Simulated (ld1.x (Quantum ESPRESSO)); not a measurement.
Fr (Z = 87): excitation energies, all-electron against PAW

| Quantity | Value |
| --- | --- |
| Element | Fr (Z = 87) |
| Generator | ld1.x (Quantum ESPRESSO) 7.5 |
| Type | PAW |
| Functional | PBEsol |
| Relativity | scalar-relativistic |
| Frozen core | [Xe] 4f14 5d10 |
| Valence charge | 9 |
| Reference configuration | 6s2 6p6 6d0 7s0 7p0 (charge +1) |
| Partial waves | 6s (bound): rcut 2.80, rcutus 3.30 bohr; 7s (bound, empty): rcut 2.80, rcutus 3.30 bohr; 6p (bound): rcut 3.55, rcutus 4.00 bohr; 7p (bound, empty): rcut 3.55, rcutus 4.00 bohr; 6d (bound, empty): rcut 4.10, rcutus 4.40 bohr; 6d channel at 1.75 Ry: rcut 4.10, rcutus 4.40 bohr |
| Local potential | all-electron potential smoothed inside 2.90 bohr (lloc = -1) |
| Core correction | Bessel-smoothed model core inside 2.05 bohr |
| Augmentation charge | PSQ, inside the norm-conserving radii |

Energies are relative to the spin-unpolarised reference configuration 6s2 6p6 6d0 7s0 7p0; without spin polarisation the order of configurations can differ from experiment. Not all tests gave a result: test run stopped at test 4 of 7 (negative rho).

Its overlap operator is not positive definite in a basis up to 400 Ry (lowest eigenvalue p -0.33), so the file is unfit for use: the generalised eigenproblem breaks down once the basis is large enough, and its test numbers describe a broken file.

```
valence configuration  charge  ΔE all-electron (eV)  error AE − PS (meV)
  6s2 6p6 6d0 7s1 7p0       0                -3.971                 +2.1
6s2 6p6 6d0 7s0.5 7p0    +0.5                -2.450                 +1.1
  6s2 6p6 6d0 7s0 7p1       0                -2.378                 +2.9
```

The ghost test of this file was not conclusive.

Time and hardware: the calculation behind this took 3.5 s of wall time on one thread (processor not recorded).
